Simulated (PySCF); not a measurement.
**Group charges in 2,2,2-trifluoroethylhydrazine**

Compound: 2,2,2-trifluoroethylhydrazine, C2H5F3N2.
Numbering: `[NH2:1][NH:2][CH2:3][C:4]([F:5])([F:6])[F:7]` (hydrogens: H8, H9 on N1; H10 on N2; H11, H12 on C3)

Cartesian coordinates in Å at the GFN2-xTB level; atoms count from 1:
```xyz
12
C2H5F3N2 angstrom
N      2.1329    0.1252   -0.0064
N      0.8575    0.0165    0.5806
C     -0.2428   -0.1172   -0.3621
C     -1.5649   -0.1205    0.3849
F     -1.6811   -1.1361    1.2416
F     -2.6025   -0.2066   -0.4637
F     -1.7434    1.0073    1.0900
H      2.4186   -0.7918   -0.3375
H      2.1513    0.7784   -0.7948
H      0.7199    0.8262    1.1817
H     -0.2943    0.6945   -1.1125
H     -0.1501   -1.0766   -0.8837
```

Atomic charges (e) from the PBE0/pcSseg-1 density (PySCF):

```csv
atom,Mulliken,IAO,Hirshfeld,ESP-fitted
N1,-0.2860,-0.4714,-0.1934,-0.7959
N2,-0.3917,-0.3176,-0.1342,-0.4101
C3,-0.0877,-0.2079,-0.0588,-0.1669
C4,+0.7588,+0.8109,+0.2606,+0.5397
F5,-0.2591,-0.2726,-0.0910,-0.1899
F6,-0.2724,-0.2871,-0.0988,-0.2006
F7,-0.2762,-0.2868,-0.0933,-0.1901
H8,+0.1869,+0.2568,+0.1144,+0.3958
H9,+0.1651,+0.2227,+0.1023,+0.3661
H10,+0.1960,+0.2610,+0.1058,+0.3853
H11,+0.1222,+0.1271,+0.0356,+0.1077
H12,+0.1440,+0.1648,+0.0510,+0.1589
```

Problem. Cut each of the bonds N1–N2, N2–C3 and C4–C3 in turn and sum the charges on the side of the atom named first.

Solution. In e; the other side holds the opposite charge:

```csv
bond cut,piece,atoms,Mulliken,IAO,Hirshfeld,ESP-fitted
N1–N2,NH2,3,+0.066,+0.008,+0.023,-0.034
N2–C3,N2H3,5,-0.130,-0.048,-0.005,-0.059
C4–C3,CF3,4,-0.049,-0.036,-0.022,-0.041
```

Extremes among these pieces. Mulliken: lowest N2H3 at N2, highest NH2 at N1; IAO: lowest N2H3 at N2, highest NH2 at N1; Hirshfeld: lowest CF3 at C4, highest NH2 at N1; ESP-fitted: lowest N2H3 at N2, highest NH2 at N1.

Problem. Do the schemes agree better on the pieces than on the single atoms at the cuts?

Solution. The spread between schemes averages 0.084 e for the pieces and 0.476 e for the atoms named first; it is smaller for the piece at 3 of the 3 cuts. On average they agree better on the pieces. The sign differs between schemes (beyond ±0.03 e) for NH2 at N1.

One conformer (not necessarily the lowest) at the GFN2-xTB geometry, without solvent, vibrations or thermal averaging.

Run time: the PBE0/pcSseg-1 NMR shielding run behind this (12 atoms in its input) took 13 s on one thread of Arm Neoverse V1, with a peak memory of 0.69 GiB. The host was shared with other jobs, which can slow a run.
